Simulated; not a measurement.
Reactions of C$_{2}$H$_{9}$NSn (`CN[CH2][SnH3]`).

Gas-phase electronic energies from the program, PBE0-D4/def2-TZVP geometries. CCSD(T)/CBS is the MP2 limit (def2-TZVPP, def2-QZVPP) plus CCSD(T) − MP2 in def2-TZVPP, frozen cores. This one scheme is used for every species. Elements past krypton have def2 core potentials. For Ge, Sn, Te outer-core shells are correlated without core-valence functions, which leaves a few kJ/mol of doubt a bond. Scalar relativity is left out up to krypton. Each species was taken in one conformer, which may not be the lowest. Close contacts that the SMILES don't draw, and that count in the energies: Sn···O 2.65 Å in `CC(=O)[O][SnH3]`.

| reaction | HF/CBS(def2) (eV) | CCSD(T)/CBS(def2) (eV) |
| --- | --- | --- |
| `CN[CH2][SnH3]` + `CC(=O)O` → `CC(=O)[O][SnH3]` + `CNC` | -0.87 | -0.77 |
| `CN[CH2][SnH3]` + `NBF` → `FBN[CH2][SnH3]` + CH₃NH₂ | 0.11 | 0.09 |
| `CN[CH2][SnH3]` + `CCNC=S` → `CC[NH][SnH3]` + `CNCC=S` | 0.41 | 0.39 |
| `CN[CH2][SnH3]` + H₂ → `[CH3][SnH3]` + CH₃NH₂ | -1.27 | -1.02 |
| `CN[CH2][SnH3]` + `[BH2][GeH2][OH]` → `[BH2][GeH2][O]C` + `N[CH2][SnH3]` | 0.24 | 0.31 |
| `CN[CH2][SnH3]` + `NC[TeH]` → `CNC[TeH]` + `N[CH2][SnH3]` | 0.01 | 0.01 |
| `CN[CH2][SnH3]` + `CCC[SiH2]S` → `S[SiH2][SnH3]` + `CCCCNC` | -0.26 | -0.21 |

Largest T1 diagnostic: 0.016, for `CC(=O)[O][SnH3]`.

Wall times of runs on species here: CCSD(T)/def2-TZVPP single point (20 runs), 0.1 s to 12 min each. They ran on 2 to 4 threads of various AMD EPYC, Arm Neoverse and Intel Xeon processors (where recorded), plus one NVIDIA H100 GPU for 2 of the runs. Some shared hosts and GPUs; development build.
